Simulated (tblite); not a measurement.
Compound: C₅H₁₅NSi₃.
Geometry (GFN2-xTB, Å), atoms numbered from 1 in this order:
```xyz
24
C5H15NSi3 angstrom
C      2.011    1.535    0.063
C      1.282    0.472   -0.252
C      1.637   -0.390   -1.430
C      0.106   -0.011    0.516
N     -1.075   -0.151   -0.306
Si    -1.607    1.350   -1.014
Si    -1.878   -1.673   -0.457
C     -0.149    0.545    1.928
Si     0.533   -1.200    1.945
H      2.871    1.817   -0.522
H      1.784    2.176    0.896
H      2.415    0.073   -2.033
H      0.760   -0.562   -2.052
H      1.991   -1.360   -1.081
H     -0.777    1.696   -2.174
H     -1.499    2.408   -0.010
H     -2.996    1.153   -1.418
H     -2.723   -1.600   -1.645
H     -2.696   -1.968    0.729
H     -0.852   -2.710   -0.604
H      0.432    1.397    2.250
H     -1.201    0.678    2.144
H      1.955   -1.360    2.205
H     -0.337   -2.296    2.330
```

Computed values, GFN2-xTB/tblite, gas phase, harmonic and unscaled. Against measured fundamentals such values can be off by several per cent, at times by over 20. Modes of hydrogen on silicon can be 10 to 20 % off. One conformer, not necessarily the lowest.

Harmonic wavenumbers (cm⁻¹): 29.1, 48.3, 73.7, 108.7, 121.2, 130.5, 143.6, 158.2, 205.5, 255.6, 278.5, 345.7, 394.3, 425.5, 462.8, 477.0, 499.7, 523.5, 536.2, 557.3, 568.9, 588.5, 590.6, 652.1, 726.6, 731.4, 752.0, 765.7, 771.0, 774.6, 787.3, 802.6, 808.3, 830.7, 836.6, 864.0, 949.0, 964.5, 1014.9, 1025.9, 1039.7, 1048.5, 1115.3, 1193.7, 1274.2, 1394.6, 1414.1, 1437.9, 1476.0, 1487.5, 1694.0, 2176.4, 2211.9, 2215.6, 2254.5, 2274.5, 2289.5, 2336.5, 2361.3, 2990.2, 3028.1, 3039.0, 3053.4, 3067.1, 3101.5, 3131.9.

A = 1107, B = 946.8, C = 724.3 MHz; mass 173.051 u (most abundant isotopes); point group C1, symmetry number 1.

Q: What is the zero-point energy?

A: ½Σν̃ = 37844 cm⁻¹ = 452.71 kJ/mol.

Q: What is S at 200 K and 1 bar for an ideal gas of classical rigid rotors and harmonic oscillators?

A: Translation 164.83, rotation 122.33, vibration 129.17: S = 416.3 J/(mol K).

Q: And Cp and H(200 K) − H(0)?

A: Cp = 169.70 J/(mol K), of which vibrations give 136.44 (their classical limit is 66 R = 548.8); H(200 K) − H(0) = 20.36 kJ/mol without the zero-point energy, 13.71 from vibrations.

Q: Which modes carry the vibrational entropy at 200 K?

A: 29.1 cm⁻¹: 21.33; 48.3 cm⁻¹: 17.15; 73.7 cm⁻¹: 13.69; 108.7 cm⁻¹: 10.57; 121.2 cm⁻¹: 9.71; 130.5 cm⁻¹: 9.14 J/(mol K); the other 60 give 47.59 together.

Q: What must be added to the electronic energy to get the Gibbs energy at 200 K and 1 bar?

A: ZPE + [H(200 K) − H(0)] − T·S = 452.71 + 20.36 − 83.27 = 389.80 kJ/mol.

Hindered rotation and anharmonicity are outside this model. Other conformers, if any are populated, would add a mixing term that is left out. The structure is chiral; the term R ln 2 for an equal mix with its mirror image is left out.

Timing: the GFN2-xTB harmonic vibrations run behind this (24 atoms in its input) took 2.8 s (wall time) on one thread of Arm Neoverse N1. The host was shared with other jobs.
